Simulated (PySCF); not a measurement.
B(H)3(OH2) (BH5O), SMILES B.O (of its parts, which are bonded in the computed structure), neutral, multiplicity 1.

Geometry optimised at B3LYP-D3(BJ)/def2-TZVP.

Level of theory: HF/def2-TZVPD run with PySCF.

Symmetry labels are those of the subgroup Cs that the program uses (full group Cs).

Task: List the valence orbital energies around the gap with their symmetry. (An estimate is asked for; the answer gives what the named calculation found.)

Result: 
| orbital | symmetry | energy (eV) |
|---|---|---|
| HOMO−7 | A' | -205.64 |
| HOMO−6 | A' | -39.36 |
| HOMO−5 | A" | -21.98 |
| HOMO−4 | A' | -20.46 |
| HOMO−3 | A' | -17.66 |
| HOMO−2 | A' | -15.33 |
| HOMO−1 | A" | -12.00 |
| HOMO | A' | -11.81 |
| LUMO | A' | 0.95 |
| LUMO+1 | A' | 2.03 |
| LUMO+2 | A" | 2.34 |
| LUMO+3 | A' | 2.64 |
